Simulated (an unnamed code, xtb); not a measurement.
## Relative energy of two isomers of CH6AlFSi

Structure X: `[F][AlH][CH2][SiH3]`, a singlet. Structure Y: `C[SiH2][AlH][F]`, a singlet. Both are isolated molecules in the gas phase, relaxed with B3LYP-D3(BJ)/def2-SVP; the shapes shown needn't be the lowest conformers.

X (Å):

| atom | x (Å) | y (Å) | z (Å) |
| --- | --- | --- | --- |
| C | -1.4747 | -0.1719 | 0.0073 |
| Al | -0.2588 | 0.8803 | -1.0819 |
| F | -0.5156 | 2.5288 | -1.1851 |
| Si | -0.9521 | -0.4179 | 1.8020 |
| H | 0.9688 | 0.3191 | -1.8959 |
| H | -2.4680 | 0.3114 | 0.0051 |
| H | -1.9240 | -1.2598 | 2.5609 |
| H | -0.8344 | 0.9024 | 2.4900 |
| H | 0.3850 | -1.0837 | 1.8601 |
| H | -1.5853 | -1.1719 | -0.4505 |

Y (Å):

```xyz
10

C    -2.2870    1.0621    0.2662
Al   -0.5099   -2.1007    0.1548
F    -0.2712   -3.5457   -0.6575
Si   -2.1308   -0.5148   -0.7780
H    -3.0208    1.7528   -0.1784
H    -1.3213    1.5875    0.3343
H    -2.6172    0.8262    1.2902
H    -1.7228   -0.1532   -2.1736
H    -3.4692   -1.1796   -0.8852
H     0.3645   -1.9256    1.4655
```

**Question.** Estimate which is lower in electronic energy at CCSD(T)/def2-SVP + ΔMP2/def2-TZVPP, and by roughly how much.

**Answer.** The CCSD(T)/def2-SVP + ΔMP2/def2-TZVPP calculation puts structure X lower, by 0.186 eV.

The same difference at several levels:

```
                             level               geometry  E(Y) − E(X) (eV)  departure from the last row (eV)  job, with rough time for the two
                          GFN2-xTB               GFN2-xTB              +0.022                            −0.164                      optimisation
                         HF/STO-3G               GFN2-xTB              +0.131                            −0.056              single point, 0.36 s
                r2SCAN-D4/def2-SVP               GFN2-xTB              +0.142                            −0.045               single point, 4.3 s
             B3LYP-D3(BJ)/def2-SVP  B3LYP-D3(BJ)/def2-SVP              +0.150                            −0.036                optimisation, 68 s
                       HF/def2-SVP  B3LYP-D3(BJ)/def2-SVP              +0.196                            +0.010           part of the CCSD(T) run
                      MP2/def2-SVP  B3LYP-D3(BJ)/def2-SVP              +0.252                            +0.066           part of the CCSD(T) run
                  CCSD(T)/def2-SVP  B3LYP-D3(BJ)/def2-SVP              +0.177                            −0.009                      single point
CCSD(T)/def2-SVP + ΔMP2/def2-TZVPP  B3LYP-D3(BJ)/def2-SVP              +0.186                                                  single point, 23 s
```

As drawn, Y has 1 Al–Si, 1 C–H in place of 1 C–Al, 1 Si–H.

None of the levels shown reverses the order. The largest departure from CCSD(T)/def2-SVP + ΔMP2/def2-TZVPP is that of GFN2-xTB, 0.164 eV. The last row adds to CCSD(T) the change of the MP2 difference between the two basis sets, here +0.009 eV.

With harmonic frequencies from B3LYP-D3(BJ)/def2-SVP (ideal gas, rigid rotor, one conformer each, 298.15 K, 1 atm): on the last row, ΔE + ΔZPE = +0.246 eV. A mode under 50 cm⁻¹ makes harmonic enthalpies and free energies unreliable, so none is given.

The correlated steps freeze 12 core orbitals. Codes used: unnamed code, xtb 6.7.1; the last row on 2 threads of Arm Neoverse V1 on a shared host.

Wall time of the runs with 10 atoms in the input: unnamed code (12 runs), 0.16 to 88 s each. They ran on 2 threads of Arm Neoverse V1. The machines were shared, and the unnamed code was a development build.
